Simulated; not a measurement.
PBE against PBE0 for WO(OH)4, multiplicity 1. Each level is taken at its own relaxed geometries (where no basis is named, def2-TZVP with def2 ECPs; DFT functionals carry a dispersion term only where D3 is named).

The structure compared is the lowest at PBE0 among those that both levels reach and that pass the checks made (modes over 15 cm⁻¹, clear bonding, no singlet with degenerate open orbitals and, where defined, T1 under 0.022 for singlets or 0.03 for open shells and <S²> within 0.1 of the pure value). Its geometry at PBE0:

```xyz
10

W     -0.0918    -0.3691    -0.0806
O      0.1478     0.1132     1.7671
H     -0.5178     0.7158     2.1108
O      0.2228    -0.0058    -1.9051
H      0.7201     0.7260    -2.2765
O      1.6715    -1.0178     0.1684
H      2.1282    -0.8698     1.0002
O     -1.2519     1.1704     0.0370
H     -1.9080     1.2456    -0.6626
O     -1.1208    -1.7084    -0.1586
```
Charge 0, spin multiplicity 1.

```csv
quantity,PBE,PBE0,PBE − PBE0
Cs saddle (mode on H atoms) above the C1 minimum (kcal/mol),4.9,5.2,-0.3
distorted trigonal bipyramidal (Cs) above square pyramidal (C1) [sorted bond angles differing by up to 24°] (kcal/mol),4.4,5.3,-0.9
mean O–H bond (Å),0.973,0.961,+0.012
shortest O–W bond (Å),1.714,1.691,+0.024
longest O–W bond (Å),1.953,1.931,+0.022
highest mode (cm⁻¹),3741,3908,-167
harmonic zero-point energy (kcal/mol),34.86,36.24,-1.38
```

Energy differences are electronic, without zero-point terms. The ab initio and DFT runs are restricted. Only some starts were tried; other isomers or loose complexes may lie lower. Modes are matched by rank, not by symmetry. 

PBE0 is itself an approximate functional, so these are differences between two approximations. Differences are taken before rounding.
Like structures have the same bonds, angles within 12° and torsions within 30°; open shells and d-metal species must also agree within 0.045 Å and 12 % in the top mode, and such a diatomic may not be both longer by over 0.015 Å and stiffer by over 3 % at one level, to screen out the grossest mismatches of electronic state.
Spin–orbit coupling is left out, which matters for heavy atoms.
Bonds are judged by distance (1.2 times the sum of covalent radii, 1.32 for bridging hydrogen, 1.5 where pieces are held stiffly; atoms across a flat four-ring of two O, N, S or halogen bridges, and doubly bridged s-block atoms, are not joined).
